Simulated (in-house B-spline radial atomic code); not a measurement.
**No VII (No6+): [Rn] 5f9 8g1 (an excited or competing configuration)**

Computed with a radial B-spline atomic code at the basis-set limit: Dirac-Hartree-Fock, average of configuration, Fermi nucleus of rms radius 5.89892 fm.

Screening seen three ways: the hydrogenic charge with the same mean radius, Z_r = [3n² - l(l+1)]/(2<r>), the one with the same energy, Z_e = n√(-2ε), and Slater's rules. Values are occupation-weighted means over j. An effective charge above Z reflects the relativistic contraction of the inner shells.

```json
{"shell": "1s", "electrons": "2", "ε (eV)": "-150500", "<r> (bohr)": "0.01162", "Z_r": "129.09", "Z_e": "105.17", "Slater": "101.70"}
{"shell": "2s", "electrons": "2", "ε (eV)": "-29579", "<r> (bohr)": "0.04783", "Z_r": "125.45", "Z_e": "93.25", "Slater": "97.85"}
{"shell": "2p", "electrons": "6", "ε (eV)": "-24286", "<r> (bohr)": "0.04588", "Z_r": "108.99", "Z_e": "84.50", "Slater": "97.85"}
{"shell": "3s", "electrons": "2", "ε (eV)": "-7882", "<r> (bohr)": "0.1252", "Z_r": "107.79", "Z_e": "72.21", "Slater": "90.75"}
{"shell": "3p", "electrons": "6", "ε (eV)": "-6405.9", "<r> (bohr)": "0.1308", "Z_r": "95.59", "Z_e": "65.10", "Slater": "90.75"}
{"shell": "3d", "electrons": "10", "ε (eV)": "-5033.1", "<r> (bohr)": "0.1217", "Z_r": "86.26", "Z_e": "57.70", "Slater": "80.85"}
{"shell": "4s", "electrons": "2", "ε (eV)": "-2254.7", "<r> (bohr)": "0.2698", "Z_r": "88.94", "Z_e": "51.49", "Slater": "74.25"}
{"shell": "4p", "electrons": "6", "ε (eV)": "-1760.5", "<r> (bohr)": "0.2921", "Z_r": "78.74", "Z_e": "45.50", "Slater": "74.25"}
{"shell": "4d", "electrons": "10", "ε (eV)": "-1246.1", "<r> (bohr)": "0.3048", "Z_r": "68.90", "Z_e": "38.28", "Slater": "62.85"}
{"shell": "4f", "electrons": "14", "ε (eV)": "-774.6", "<r> (bohr)": "0.2944", "Z_r": "61.14", "Z_e": "30.18", "Slater": "51.45"}
{"shell": "5s", "electrons": "2", "ε (eV)": "-625.4", "<r> (bohr)": "0.5482", "Z_r": "68.40", "Z_e": "33.90", "Slater": "44.35"}
{"shell": "5p", "electrons": "6", "ε (eV)": "-460.58", "<r> (bohr)": "0.6146", "Z_r": "59.39", "Z_e": "29.09", "Slater": "44.35"}
{"shell": "5d", "electrons": "10", "ε (eV)": "-278.47", "<r> (bohr)": "0.709", "Z_r": "48.66", "Z_e": "22.62", "Slater": "30.85"}
{"shell": "6s", "electrons": "2", "ε (eV)": "-175.22", "<r> (bohr)": "1.146", "Z_r": "47.11", "Z_e": "21.53", "Slater": "16.60"}
{"shell": "6p", "electrons": "6", "ε (eV)": "-126.09", "<r> (bohr)": "1.346", "Z_r": "39.39", "Z_e": "18.27", "Slater": "16.60"}
{"shell": "5f", "electrons": "9", "ε (eV)": "-119.85", "<r> (bohr)": "0.8982", "Z_r": "35.07", "Z_e": "14.84", "Slater": "21.20"}
{"shell": "8g", "electrons": "1", "ε (eV)": "-10.804", "<r> (bohr)": "11.63", "Z_r": "7.40", "Z_e": "7.13", "Slater": "-"}
```

The least bound orbital is 8g7/2 at -10.8 eV, and it is also the most diffuse (<r> = 11.63 bohr).

Spin-orbit splittings of the orbital energies (j = l + 1/2 above j = l - 1/2 when positive): 2p 6491 eV, 3p 1549 eV, 3d 290.7 eV, 4p 429 eV, 4d 75.65 eV, 4f 20.99 eV, 5p 113 eV, 5d 17.32 eV, 6p 24.5 eV, 5f 2.941 eV, 8g -0.01017 eV.

For the 1s electron the small component carries 16.3 % of the norm, the zero-frequency Breit interaction raises the level by 739.3 eV, self-energy by 541.2 eV, and vacuum polarisation lowers it by 159.3 eV.

Run time: the calculation behind this took 1.5 s of wall time on one thread (processor not recorded).
